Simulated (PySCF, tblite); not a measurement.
Isomers of C6H10O3, one GFN2-xTB conformer each. Single-point energies are computed at PBE0/pcSseg-1 (PySCF, gas phase, no added dispersion term), electronic only.

Question: Rank them by PBE0/pcSseg-1 energy, lowest first (kJ/mol).
A. `[CH3:1][C:2](=[O:3])[C:4]([CH3:5])([CH3:6])[O:7][CH:8]=[O:9]` with C1–C2–C4–C5 105°, C2–C4–O7–C8 51°, C4–O7–C8–O9 2°
B. `[CH3:1][O:2][C@@H:3]([CH3:4])[CH2:5][C:6](=[O:7])[CH:8]=[O:9]` with C1–O2–C3–C4 74°, O2–C3–C5–C6 163°, C3–C5–C6–O7 4°, C5–C6–C8–O9 3°
C. `[CH3:1]/[C:2](=[CH:3]\[CH2:4][O:5][CH:6]=[O:7])[CH2:8][OH:9]` with C2–C3–C4–O5 -115°, C3–C4–O5–C6 81°, C4–O5–C6–O7 1°, C1–C2–C8–O9 171°, C2–C8–O9–H -61°

Answer: A (0.0), C (83.7), B (119.5).

As drawn, the lowest has a C(=O)–O unit, which the highest lacks. GFN2-xTB itself gives, in the same order: 0.0, 71.2, 136.7. Both levels put the same isomer lowest; measured from each level's own lowest isomer, the values differ by up to 17.2 kJ/mol (CO[C@@H](C)CC(=O)C=O: 136.7 against 119.5).

Question: Which frontier levels, dipoles and rotational constants go with these structures?

Answer: 
```json
{"SMILES": "CC(=O)C(C)(C)OC=O", "HOMO (eV, PBE0/pcSseg-1)": "-7.33", "LUMO (eV)": "-0.60", "dipole (D)": "3.52", "A, B, C (MHz)": "1926, 1702, 1411"}
{"SMILES": "C/C(=C\\COC=O)CO", "HOMO (eV, PBE0/pcSseg-1)": "-7.27", "LUMO (eV)": "0.04", "dipole (D)": "0.65", "A, B, C (MHz)": "2619, 930.7, 842.6"}
{"SMILES": "CO[C@@H](C)CC(=O)C=O", "HOMO (eV, PBE0/pcSseg-1)": "-7.48", "LUMO (eV)": "-2.79", "dipole (D)": "1.47", "A, B, C (MHz)": "3176, 816.0, 712.9"}
```

Question: What happens when harmonic zero-point energies from GFN2-xTB frequencies are added?

Answer: 
```tsv
SMILES	ZPE (kJ/mol)	electronic (kJ/mol)	with ZPE (kJ/mol)
CC(=O)C(C)(C)OC=O	398.0	0.0	0.0
C/C(=C\COC=O)CO	398.8	83.7	84.6
CO[C@@H](C)CC(=O)C=O	394.1	119.5	115.6
```

The zero-point energies span 4.7 kJ/mol. The order is unchanged.

Wall times with 19 atoms in the input, where recorded: PBE0/pcSseg-1 NMR shielding in PySCF (3 runs), 30 to 55 s each. They ran on one thread of Arm Neoverse V2 (where recorded). Some hosts were shared, so the times are rough.
